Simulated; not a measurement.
Consider the formal exchange of groups at the Si–Cl bond: `BN(C)[SiH2]Cl` + `NC1CO1` → `BN(C)[SiH2]N` + `ClC1CO1`.

Gas-phase electronic energies from the program, PBE0-D4/def2-TZVP geometries. CCSD(T)/CBS is the MP2 limit (def2-TZVPP, def2-QZVPP) plus CCSD(T) − MP2 in def2-TZVPP, frozen cores. DFT in def2-TZVPP. One conformer a species, not always the lowest.

Q: Is it downhill or uphill in electronic energy at CCSD(T)/CBS, and by how much? (Best estimate.)

A: The calculation gave: Uphill: ΔE = +15.5 kcal/mol.

Q: What do these levels give: PBE-D4, PBE0-D4, B2PLYP, MP2/def2-TZVPP, CCSD(T)/def2-TZVPP, HF/def2-QZVPP? (Best estimate.)

A: Computed: PBE-D4 14.8, PBE0-D4 15.8, B2PLYP 15.1, MP2/def2-TZVPP 15.4, CCSD(T)/def2-TZVPP 15.1, HF/def2-QZVPP 17.3 kcal/mol.

Largest T1 diagnostic among the species: 0.012.

From PBE to PBE0 (25 % exact exchange), in def2-TZVPP and without D4, ΔE moves by +1.0 kcal/mol. In def2-TZVPP, CCSD(T) changes the Hartree–Fock value by −2.2 kcal/mol (the triples alone add −0.4 kcal/mol) and MP2 changes it by −1.9 kcal/mol.

Wall times of runs on species here: PBE0-D4/def2-TZVP vibrational analysis (3 runs), 45 s to 3.1 min each. They ran on 2 to 4 threads of Arm Neoverse V1 or Intel Xeon Platinum 8259CL (where recorded). Some shared hosts; development build.
